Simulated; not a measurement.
Values are calculated unless marked as measured or tabulated.
Tl3+, 78 electrons, occupied as [Kr] 4d10 4f14 5s2 5p5.75 5d10 6d0.25 (fractional occupations, a model configuration). Level of theory: Dirac Kohn-Sham, PBEsol, spin-unpolarised, spherical densities, point nucleus; open shells fill j = l - 1/2 first (a radial shooting solver on a logarithmic mesh with Libxc functionals).

X-ray form factor f0, the Fourier transform of the density (f0(0) = 78):

| sin(theta)/lambda (1/angstrom) | f0 (electrons) |
|---|---|
| 0.05 | 77.264 |
| 0.1 | 75.239 |
| 0.15 | 72.293 |
| 0.2 | 68.775 |
| 0.25 | 64.984 |
| 0.3 | 61.171 |
| 0.4 | 54.122 |
| 0.5 | 48.221 |
| 0.6 | 43.369 |
| 0.8 | 35.727 |
| 1 | 29.690 |
| 1.25 | 23.810 |
| 1.5 | 19.677 |
| 2 | 15.141 |

Run time: the calculation behind this took 0.2 s of wall time on one thread (processor not recorded).
